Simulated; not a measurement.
A set of 12 reactions (ligand exchange), with CCSD(T)/CBS values in kJ/mol:

| reaction | ΔE |
| --- | --- |
| `CC[S][SnH3]` + `N=C=O` → `O=C=[N][SnH3]` + `CCS` | 10.2 |
| `BSC(=C)Cl` + `O=C[SeH]` → `B[Se]C=O` + `C=C(S)Cl` | 4.1 |
| `CSS[SiH3]` + NH₃ → `N[SiH3]` + `CSS` | 18.6 |
| `CBN[SiH2]C` + H–F → `C[SiH2]F` + `CBN` | -90.9 |
| `C=N/C=N/[SiH3]` + `NC[SeH]` → `NC[Se][SiH3]` + `C=NC=N` | -32.8 |
| `O[Si]([SiH3])(Cl)Br` + `O[SiH2][SiH2]O` → `O[SiH2][SiH2]O[SiH3]` + `O[SiH](Cl)Br` | -101.3 |
| `NBO[SiH2]F` + `O[SiH2]O` → `O[SiH2]O[SiH2]F` + `NBO` | -13.3 |
| `F/C=N/[SiH2]F` + `BC(=C)O` → `BC(=C)O[SiH2]F` + `N=CF` | -33.4 |
| `F/C=[C](\F)[AlH2]` + `C[SiH](O)F` → `C[SiH](F)[O][AlH2]` + `F/C=C/F` | -143.6 |
| `[SiH3][CH2][AlH][SiH3]` + `OBN[SiH3]` → `OBN([SiH3])[SiH3]` + `[CH3][AlH][SiH3]` | -40.5 |
| `[F][In]([Cl])[GeH3]` + `[SiH3][SeH]` → `[SiH3][Se][GeH3]` + `[F][InH][Cl]` | 4.9 |
| `C=C=C[SiH3]` + `[OH][Ga]([OH])[OH]` → `[OH][Ga]([OH])[O][SiH3]` + `C=C=C` | -87.1 |

Computed with an electronic-structure code on PBE0-D4/def2-TZVP structures; ΔE is electronic, products minus reactants. CCSD(T)/CBS is the MP2 limit (def2-TZVPP, def2-QZVPP) plus CCSD(T) − MP2 in def2-TZVPP, frozen cores. This one scheme is used for every species. Double bonds are as drawn, so ΔE can hold a change between cis and trans. Functionals use def2-TZVPP. B3LYP here is the variant with VWN-RPA as its local correlation; programs differ in this. Elements past krypton have def2 core potentials. For Br, Ga, Ge, In, Se, Sn outer-core shells are correlated without core-valence functions, which leaves a few kJ/mol of doubt a bond. Scalar relativity is left out up to krypton. Each species was taken in one conformer, which may not be the lowest.

Q: Give the mean, mean absolute and largest difference (level minus CCSD(T)/CBS, kJ/mol) for: PBE0-D4, B3LYP-D4, ωB97M-V, B2PLYP, PBE, r2SCAN, B3LYP, HF/def2-TZVPP, MP2/def2-TZVPP, CCSD/def2-TZVPP, HF/def2-QZVPP, MP2/def2-QZVPP, MP2/CBS(def2), CCSD/CBS(def2). (Estimate.)

A: the program gave:
| level | mean | mean absolute | largest |
| --- | --- | --- | --- |
| PBE0-D4 | 4.9 | 5.7 | 17.1 |
| B3LYP-D4 | 0.7 | 2.8 | 7.7 |
| ωB97M-V | -0.1 | 2.4 | -6.0 |
| B2PLYP | -1.3 | 4.7 | -13.3 |
| PBE | 8.0 | 9.6 | 25.4 |
| r2SCAN | 2.1 | 4.4 | -11.7 |
| B3LYP | -0.4 | 6.5 | -20.4 |
| HF/def2-TZVPP | -11.4 | 13.9 | -28.3 |
| MP2/def2-TZVPP | -1.0 | 2.3 | -6.3 |
| CCSD/def2-TZVPP | -3.2 | 3.8 | -9.9 |
| HF/def2-QZVPP | -12.1 | 15.0 | -31.8 |
| MP2/def2-QZVPP | -0.4 | 1.9 | -6.8 |
| MP2/CBS(def2) | 0.4 | 1.9 | -5.0 |
| CCSD/CBS(def2) | -1.8 | 2.4 | -4.1 |

The largest T1 diagnostic in the set is 0.018, for `N=C=O` (customary mark 0.02).

CCSD(T)/CBS is a level of theory with its own doubt, and the functionals carry their triple-zeta basis error, so these figures describe this set and don't rank the functionals.

Wall-clock times of runs on species here (2 to 15 atoms): PBE0-D4/def2-TZVPP single point (48 runs), 0.15 to 15 s each on 2 to 4 threads; B97M-V/def2-TZVPP single point (40 runs), 0.45 to 30 s each on 2 to 4 threads; wB97M-V/def2-TZVPP single point (48 runs), 0.55 to 36 s each on 2 to 4 threads; CCSD(T)/def2-QZVPP single point (8 runs), 0.75 s to 5.7 min each on 2 to 4 threads, plus one NVIDIA H100 GPU for 2 of the runs; PBE0-D4/def2-TZVP relaxation (48 runs), 0.76 s to 3.7 min each on 2 to 4 threads, plus one NVIDIA H100 GPU for one of the runs; PBE0-D4/def2-TZVP vibrational analysis (40 runs), 1.2 s to 6.5 min each on 2 to 4 threads. They ran on various AMD EPYC, Arm Neoverse and Intel Xeon processors (where recorded). Some hosts and some GPUs were shared with other jobs. The program was a development build.
